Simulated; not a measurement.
Reactions of `F[SiH](Cl)C(F)(F)F`.

Isolated molecules relaxed with PBE0-D4/def2-TZVP; ΔE leaves out vibrations. CCSD(T)/CBS is the MP2 limit (def2-TZVPP, def2-QZVPP) plus CCSD(T) − MP2 in def2-TZVPP, frozen cores. This one scheme is used for every species. def2 core potentials past Kr. For Ge, Sn outer-core shells are correlated without core-valence functions, which leaves a few kJ/mol of doubt a bond. Scalar relativity is left out up to krypton. Each species was taken in one conformer, which may not be the lowest.

Problem. Order these by ΔE at CCSD(T)/CBS, lowest first. (Estimate.)
A. `F[SiH](Cl)C(F)(F)F` + `O[SiH2][O][GeH3]` → `O[SiH2][SiH](F)Cl` + `FC(F)(F)[O][GeH3]`
B. `F[SiH](Cl)C(F)(F)F` + H–F → `F[SiH](F)Cl` + `FC(F)F`
C. `F[SiH](Cl)C(F)(F)F` + `[SnH4]` → `F[C](F)(F)[SnH3]` + `F[SiH2]Cl`
D. `F[SiH](Cl)C(F)(F)F` + `CC#C[O][GeH3]` → `F[SiH](Cl)[O][GeH3]` + `CC#CC(F)(F)F`
E. `F[SiH](Cl)C(F)(F)F` + HCl → `F[SiH](Cl)Cl` + `FC(F)F`
F. `F[SiH](Cl)C(F)(F)F` + NH₃ → `N[SiH](F)Cl` + `FC(F)F`
G. `F[SiH](Cl)C(F)(F)F` + HCl → `FC(F)(F)Cl` + `F[SiH2]Cl`
H. `F[SiH](Cl)C(F)(F)F` + `BCC#C` → `BC[SiH](F)Cl` + `C#CC(F)(F)F`

Solution. D (-234.8 kJ/mol), B (-191.5 kJ/mol), E (-141.9 kJ/mol), F (-114.3 kJ/mol), H (-43.3 kJ/mol), C (+2.3 kJ/mol), G (+37.1 kJ/mol), A (+116.6 kJ/mol).

Largest T1 diagnostic: 0.013, for `F[C](F)(F)[SnH3]`.

Wall times of runs on species here (2 to 11 atoms): PBE0-D4/def2-TZVPP single point (21 runs), 0.15 to 4.6 s each; CCSD(T)/def2-TZVPP single point (21 runs), 0.25 s to 6.7 min each. They ran on 2 to 4 threads of various AMD EPYC, Arm Neoverse and Intel Xeon processors (where recorded). Some hosts were shared, so the times are rough. The program was a development build.
